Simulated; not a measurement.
All-electron atom: the neodymium ion Nd3+ in [Xe] 4f3. Calculated with a radial shooting solver on a logarithmic mesh with Libxc functionals: Dirac Kohn-Sham, PBE, spin-unpolarised, spherical densities, finite nucleus; open shells fill j = l - 1/2 first; Fermi nuclear charge, rms radius 4.9123 fm.

Spin-orbit splittings of the eigenvalues, e(l+1/2) - e(l-1/2), with zeta = 2 splitting/(2l+1) and mean radii in bohr:

shell  occ.  splitting (eV)  zeta (eV)  <r> j=l-1/2  <r> j=l+1/2
2p        6           520.0      346.7      0.08422      0.09064
3p        6           103.8      69.20       0.2556       0.2681
3d       10           22.43      8.972       0.2395       0.2433
4p        6           22.62      15.08       0.6225       0.6503
4d       10           4.019      1.607       0.6977       0.7076
4f        3          0.4617     0.1319       0.9691       0.9788
5p        6           3.381      2.254        1.594        1.669

The run behind this took 0.15 s of wall time on one thread (processor not recorded).
